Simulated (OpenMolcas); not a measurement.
Pa4+ with 8 ligands (fluoride) in square antiprismatic coordination (D4d), a polar angle of 64.2° against the regular 57.3°. A charge of +0.5 e stands 2.6 Å behind each ligand. Ligand basis ANO-RCC-VDZP.

| Property | Result |
| --- | --- |
| Program | OpenMolcas 26.06 |
| Method | SS-CASPT2, IPEA 0.25 Eh, imaginary shift 0.1 Eh (closed shells correlated: 6s 6p and the ligand valence shells) |
| Basis | ANO-RCC-VDZP [8s7p5d3f1g] |
| Scalar Hamiltonian | DKH2, point nucleus |
| Active space | 1 electron in 7 orbitals (5f) |
| State averaging | 2S+1 = 2 odd, 7 roots |
| Spin-orbit coupling | RASSI with atomic mean-field integrals over the reference wave functions |

All ligands move together. At R = 2.2 Å the width of the lowest J multiplet is 3220 cm-1, and at R = 2.47 Å it is 2706 cm-1.

Q: A third run gives 3045 cm-1. What distance was it run at?

A: With a power law R^-n the two known points give n = -ln(2706 / 3220) / ln(2.47 / 2.2) = 1.50. Then R = 2.2 × (3220 / 3045)^(1/1.50) = 2.284 Å. The run was at 2.32 Å, so the estimate is off by -0.036 Å.

Over all roots computed the reference weight is 0.66 in R = 2.2, 0.66 in R = 2.32, 0.66 in R = 2.47; a low but even weight reflects the number of correlated electrons. Splittings of an f shell from a small cluster at a set distance can be off by tens of per cent, mostly too small. No measured value stands beside these numbers; the geometry was imposed, not optimised, and the real ion may take another.

Time and hardware: 3 timed runs behind this (inputs of 9 atoms) took 4 to 4.3 min of wall time each, on one thread of Arm Neoverse V1. Launch command: `OMP_NUM_THREADS=1 MOLCAS_MEM=2457 MOLCAS_PROJECT=a pymolcas a.inp > a.log`. The hosts were shared with other jobs, which can slow a run.
